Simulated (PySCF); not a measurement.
Geometries of 3 isomers of C7H4ClO2 (doublet state), from PBE0-D3(BJ)/def2-SVP geometry optimisation, gas phase (PySCF). One conformer each, no zero-point energy, no frequencies.

Question: Which isomer lies lowest at this level?
A.
```xyz
14
angstrom
O     -3.080    0.383    0.935
C     -2.333   -0.327    0.222
O     -2.975   -1.236   -0.355
C     -0.885   -0.121    0.081
C     -0.256    0.909    0.786
C      1.113    1.102    0.658
C      1.844    0.256   -0.180
Cl     3.546    0.489   -0.341
C      1.225   -0.775   -0.891
C     -0.144   -0.960   -0.757
H     -0.849    1.556    1.436
H      1.624    1.899    1.201
H      1.821   -1.418   -1.539
H     -0.652   -1.760   -1.301
```
B.
```xyz
14
angstrom
O      2.824   -1.302   -0.208
C      2.188   -0.301   -0.011
O      2.759    0.883    0.257
C      0.706   -0.225   -0.033
C     -0.054   -1.349   -0.297
C     -1.423   -1.414   -0.347
C     -2.099   -0.209   -0.103
Cl    -3.825   -0.182   -0.143
C     -1.399    0.970    0.171
C     -0.009    0.961    0.206
H      3.716    0.729    0.249
H     -1.974   -2.332   -0.561
H     -1.955    1.890    0.357
H      0.544    1.879    0.419
```
C.
```xyz
14
angstrom
O      2.767    0.955    0.303
C      2.012    0.033    0.123
O      2.434   -1.229   -0.035
C      0.534    0.164    0.054
C     -0.014    1.449    0.212
C     -1.377    1.554    0.145
C     -2.243    0.502   -0.064
Cl    -3.950    0.740   -0.133
C     -1.690   -0.775   -0.221
C     -0.308   -0.934   -0.161
H      3.401   -1.203    0.025
H      0.654    2.298    0.379
H     -2.350   -1.628   -0.389
H      0.131   -1.925   -0.282
```

Answer: A. That is `[O]C(=O)c1ccc(Cl)cc1` [radical], 5.5 kcal/mol below the next.

| SMILES | atoms numbered as above | E (Eh) | relative (kcal/mol) | relative (kJ/mol) | dipole (D) | ⟨S²⟩ |
| --- | --- | --- | --- | --- | --- | --- |
| [O]C(=O)c1ccc(Cl)cc1 | [O:1][C:2](=[O:3])[c:4]1[cH:5][cH:6][c:7]([Cl:8])[cH:9][cH:10]1 | -878.69163 | 0.0 | 0.0 | 2.88 | 0.757 |
| O=C(O)c1c[c]c(Cl)cc1 | [O:1]=[C:2]([OH:3])[c:4]1[cH:5][c:6][c:7]([Cl:8])[cH:9][cH:10]1 | -878.68279 | 5.5 | 23.2 | 2.27 | 0.762 |
| O=C(O)c1[c]cc(Cl)cc1 | [O:1]=[C:2]([OH:3])[c:4]1[c:5][cH:6][c:7]([Cl:8])[cH:9][cH:10]1 | -878.68223 | 5.9 | 24.7 | 2.13 | 0.762 |

As drawn, the highest has an O–H bond, which the lowest lacks.

Time and hardware: 3 timed runs behind this (PBE0-D3(BJ)/def2-SVP geometry optimisation; inputs of 14 atoms) took 93 s to 8 min of wall time each, on one thread (processor not recorded).
